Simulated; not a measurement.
Reaction (formal exchange of groups at the Sn–O bond): `C[O][Sn][Br]` + `CC(C)(O)F` → `[CH3][Sn][Br]` + `COC(C)(O)F`

Isolated molecules relaxed with PBE0-D4/def2-TZVP; ΔE leaves out vibrations. CCSD(T)/CBS is the MP2 limit (def2-TZVPP, def2-QZVPP) plus CCSD(T) − MP2 in def2-TZVPP, frozen cores. Functionals use def2-TZVPP. B3LYP here is the variant with VWN-RPA as its local correlation; programs differ in this. Elements past krypton have def2 core potentials. For Br, Sn outer-core shells are correlated without core-valence functions, which leaves a few kJ/mol of doubt a bond. Scalar relativity is left out up to krypton. Each species was taken in one conformer, which may not be the lowest.

`C[O][Sn][Br]`:

```xyz
7

C     0.796    0.414    0.149
O    -0.464    0.946   -0.169
Sn   -2.207    0.117   -0.502
Br   -1.565   -2.326   -0.189
H     1.135    0.823    1.107
H     0.785   -0.679    0.222
H     1.521    0.704   -0.619
```

`CC(C)(O)F`:

Z-matrix (Å, degrees):
```
C
C 1 1.513
H 1 1.091 2 110.1
H 1 1.090 2 110.6 3 120.6
H 1 1.093 2 109.9 3 -120.0
C 2 1.507 1 114.3 3 -62.1
O 2 1.382 1 112.4 3 61.2
F 2 1.400 1 106.4 3 179.4
H 6 1.090 2 109.2 1 -179.0
H 6 1.090 2 110.1 1 -59.1
H 6 1.090 2 110.1 1 61.5
H 7 0.962 2 108.6 1 48.2
```

`[CH3][Sn][Br]`:

Z-matrix (Å, degrees):
```
C
Sn 1 2.178
H 1 1.094 2 109.2
H 1 1.093 2 109.3 3 117.3
H 1 1.092 2 111.9 3 -121.2
Br 2 2.537 1 94.1 3 -59.6
```

`COC(C)(O)F`:

```xyz
13

C     1.368   -0.845   -0.438
O     1.018    0.505   -0.222
C    -0.230    0.717    0.344
C    -1.392    0.154   -0.434
O    -0.294    0.255    1.638
F    -0.328    2.085    0.356
H     2.431   -0.852   -0.677
H     0.816   -1.275   -1.280
H     1.197   -1.454    0.455
H    -2.319    0.495    0.023
H    -1.341    0.507   -1.463
H    -1.375   -0.935   -0.417
H     0.449    0.644    2.116
```

Is it downhill or uphill in electronic energy at CCSD(T)/CBS, and by how much? (An estimate is asked.)

The calculation gave: Uphill: ΔE = +101.8 kJ/mol.

What do these levels give: r2SCAN-D4, B2PLYP, PBE, PBE0, B3LYP, SCS-MP2/def2-QZVPP? (Best estimate.)

The calculation gave: r2SCAN-D4 98.5, B2PLYP 103.4, PBE 101.4, PBE0 91.9, B3LYP 103.2, SCS-MP2/def2-QZVPP 104.8 kJ/mol.

Largest T1 diagnostic among the species: 0.015.

From PBE to PBE0 (25 % exact exchange), in def2-TZVPP and without D4, ΔE moves by −9.5 kJ/mol. In def2-TZVPP, CCSD(T) changes the Hartree–Fock value by +7.9 kJ/mol (the triples alone add +2.2 kJ/mol) and MP2 changes it by +14.8 kJ/mol.

Wall times of runs on species here (6 to 13 atoms): PBE0-D4/def2-TZVPP single point (4 runs), 1.1 to 2.7 s each on 2 to 4 threads, plus one NVIDIA H100 GPU for one of the runs; MP2/def2-QZVPP single point (4 runs), 2.9 to 35 s each on 2 to 4 threads, plus one NVIDIA H100 GPU for one of the runs; PBE0-D4/def2-TZVP relaxation (4 runs), 11 to 49 s each on 2 to 4 threads, plus one NVIDIA H100 GPU for one of the runs; PBE0-D4/def2-TZVP vibrational analysis (3 runs), 42 s to 2.4 min each on 2 to 4 threads. They ran on various AMD EPYC and Arm Neoverse processors (where recorded). Some hosts and some GPUs were shared, and the program was a development build.
